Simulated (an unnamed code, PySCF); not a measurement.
## Yb(MeCOO)3 in two programs

Yb(MeCOO)3 (singlet in the valence; each metal's 4f electrons, 13 of them, lie in its core potential, out of spins and levels), relaxed with PySCF 2.14.0, RKS BP86, Yb lcecp-1-SVP with ECP59, O def2-SVP, C def2-SVP, H def2-SVP; non-relativistic Hamiltonian with scalar-relativistic core potentials where named; density fitting; no spin-orbit coupling:

```xyz
22

Yb    0.0000    0.0000   -0.0012
O     1.9932    0.2547    1.0724
O     1.9959   -0.2361   -1.0918
C     2.6449    0.0104   -0.0105
C     4.1529   -0.0053    0.0047
H     4.5598   -0.0297   -1.0222
H     4.5319    0.8750    0.5601
H     4.4930   -0.9070    0.5561
O    -1.2171    1.5988    1.0724
O    -0.7935    1.8465   -1.0918
C    -1.3315    2.2854   -0.0105
C    -2.0718    3.5992    0.0047
H    -2.2542    3.9638   -1.0222
H    -3.0237    3.4872    0.5600
H    -1.4610    4.3445    0.5561
O    -0.7761   -1.8535    1.0724
O    -1.2024   -1.6105   -1.0918
C    -1.3134   -2.2958   -0.0105
C    -2.0811   -3.5939    0.0047
H    -2.3056   -3.9340   -1.0222
H    -1.5082   -4.3622    0.5600
H    -3.0320   -3.4376    0.5561
```

There the HOMO–LUMO gap is 5.12 eV. The 4f levels lie in the core potential and are missing.

The same geometry by the unnamed code (PBE, PAW with the 4f shell of lanthanides and the 5f shell of actinides in the valence, a periodic box with 9 Å of vacuum; gaps over both spins; site moments in spheres, but by Gaussian weights under spin-orbit coupling, so that the two can't be compared; unpaired electrons at the start: 1, along z under spin-orbit coupling; the open shells may stand above their lowest state):

```
spin-orbit coupling  U on f (eV)  gap (eV)  spin moment on Yb1 (μB)  orbital moment of its f shell (μB)  largest force component (eV/Å)
            without            5      1.29                     0.92                                   –                            0.33
```

**Question.** What does the run without spin-orbit coupling and with U = 0 eV give?

**Answer.** gap (eV): 0.16, spin moment on Yb1 (μB): 0.76, largest force component (eV/Å): 0.33. It took 59 s on 4 threads of Arm Neoverse V2 (shared host), peak memory 2.6 GiB.

Semilocal functionals tend to give orbital moments well under those of Hund's rules.

Without U the plane-wave gap ends on 4f levels, which the Gaussian run lacks; U moves filled and empty 4f levels apart, though the lowest empty ones can remain 4f.

The spin-orbit runs use fully relativistic datasets of their own, so changes of a few hundredths of an eV needn't come from the coupling.

No frequency check is given that shows the relaxed geometry to be a minimum, and it was reached by following one of several unstable modes of a saddle point. An lcecp potential fixes the number of 4f electrons, so in runs with it no electron can move into or out of that shell.
